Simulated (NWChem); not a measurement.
|  | SMILES | formula | geometry optimised at |
|---|---|---|---|
| A | [Sn]([Cl])[NH2] | SnNH2Cl, singlet | PBE-D3(BJ)/def2-SVP |
| B | [Cl][Ga]([F])[Cl] | GaCl2F | PBE0/def2-SVP |
| C | [F][Ga]([Br])[Br] | GaBr2F | PBE-D3(BJ)/def2-SVP |
| D | [OH][Al]([OH])[F] | AlH2O2F | B3LYP/6-31G* (spherical d) |

Task: Rank by dipole moment, lowest first, as NWChem gives it at Hartree-Fock/def2-SVPD; def2 core potentials past Kr. Flexible species stand in one conformer each, which need not be the lowest.

Result: B (0.92 D), C (1.30 D), D (1.96 D), A (3.58 D)
